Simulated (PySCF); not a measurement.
**Exercise with solution: oscillator strength and radiative lifetime**

C5H6O2, SMILES O1[C@H](C#C)O[C@@H]1C.

The structure is a stationary point at ωB97X-D3(BJ)/def2-SVP. The structure was generated by enumeration; whether it is a known compound was not checked.

PySCF with TDDFT-PBE/def2-SVPD puts the first singlet state with f over 0.02 at 6.08 eV (vertical), with the transition dipole (0.227, 0.398, 0.000) in atomic units.

Task: Find the oscillator strength, the wavelength and the radiative lifetime that this transition would have in vacuum if emission retraced absorption.

Result: 
|μ|² = 0.2099 au, so |μ| = 1.16 D. ΔE = 6.08/27.211 = 0.2234 hartree. f = (2/3) ΔE |μ|² = 0.031 (the program prints 0.031).
λ = 1239.84/6.08 = 204 nm; ν = 49038 cm⁻¹.
Einstein's coefficient A = 0.6670 ν² f s⁻¹ (ν in cm⁻¹) = 5.0e7 s⁻¹, so τ = 1/A = 20 ns. This state is S4; the lower singlets have f = 0.000, 0.003, 0.000. The figure is the radiative limit of this one transition; relaxation, internal conversion, crossing to triplets and a medium change what is measured.
